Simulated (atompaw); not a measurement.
**Pseudopotential generation for tungsten: PAW (atompaw), LDA (PW92), scalar-relativistic.**

| Quantity | Value |
| --- | --- |
| Element | tungsten |
| Generator | atompaw 4.2.0.5 |
| Type | PAW |
| Functional | LDA (PW92) |
| Relativity | scalar-relativistic |
| Frozen core | [Xe] 4f14 |
| Valence charge | 6 |
| Reference configuration | 5d4 6s2 6p0 |
| Partial waves | 6s (bound): rc 3.00 bohr; 6s channel at -0.1 Ry: rc 3.00 bohr; 6p (bound, empty): rc 3.00 bohr; 6p channel at 0.5 Ry: rc 3.00 bohr; 5d (bound): rc 3.00 bohr; 5d channel at 4.6 Ry: rc 1.65 bohr |
| Local potential | bessel scheme, radius 2.55 bohr |
| Core correction | smooth core density matched at 1.75 bohr |
| Augmentation charge | sinc compensation charge, radius 2.15 bohr; PAW radius 3.00 bohr; waves and projectors: custom rrkj gramschmidtortho |

All-electron outer shells of the reference configuration (LDA (PW92), scalar-relativistic, ld1.x):

| shell | level (eV) | outermost node (bohr) | outermost maximum (bohr) |
| --- | --- | --- | --- |
| 5p | -43.39 | 0.57 | 1.09 |
| 4f | -33.46 | – | 0.43 |
| 6s | -5.90 | 1.28 | 2.64 |
| 5d | -4.68 | 0.63 | 1.50 |
| 6p | -1.46 | 1.54 | 3.75 |

Results:

* Cutoffs needed: 10 Ry and 12 Ry (the cutoffs (Ry, on a coarse ladder) from which the occupation-weighted sum of valence levels, in a spherical-Bessel basis at the reference potential, stays within 10 and 1 mRy of its value at 400 Ry)
* Ghost test: no extra level below or beside the all-electron valence levels (s, p, d, f tested) (spherical-Bessel basis up to 400 Ry, 20 bohr box)
* Lowest eigenvalue of the overlap operator: 0.37 (s channel)
* Overlap eigenvalues printed by atompaw (projector basis): 0.00273, 0.259, 0.818, 0.906, 5.86, 6.63
* Share of each valence orbital outside the PAW sphere: 6s 50 %, 6p 83 %, 5d 15 %

Generation and tests took about 9.9 s on one core of a shared server CPU.
